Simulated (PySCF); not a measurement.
## Correlation energy of Es (einsteinium, neutral)

[Rn] 5f10 7s2 7p1, one real determinant (an excited configuration). Calculation: PySCF 2.14, in cc-pVDZ-X2C; the spin-free X2C one-electron Hamiltonian (Gaussian nucleus). Frozen: [Xe] 4f14 5d10; 21 electrons correlated.

MP2 pair energies summed by pair of shells (mhartree):

| pair | energy | share (%) |
| --- | --- | --- |
| 5f-6p | -230.93 | 32.9 |
| 5f-5f | -223.43 | 31.8 |
| 6p-6p | -96.19 | 13.7 |
| 5f-6s | -37.72 | 5.4 |
| 6p-7s | -32.10 | 4.6 |
| 5f-7s | -23.86 | 3.4 |
| 6s-6p | -22.31 | 3.2 |
| 7s-7s | -12.46 | 1.8 |
| 7s-7p | -8.71 | 1.2 |
| 6p-7p | -5.04 | 0.7 |
| 6s-6s | -3.79 | 0.5 |
| 5f-7p | -3.67 | 0.5 |
| 6s-7s | -1.47 | 0.2 |
| 6s-7p | -0.28 | 0.0 |

Total MP2 correlation energy: -701.94 mhartree.

Same-spin part -269.84 and opposite-spin part -432.10 mhartree; SCS-MP2 scales them by 1/3 and 6/5 to -608.47 mhartree.

The basis was made for the ground configuration and has no added diffuse functions, which can raise the energy of the promoted electron.

The reference is one real determinant that mixes LS terms of this configuration.
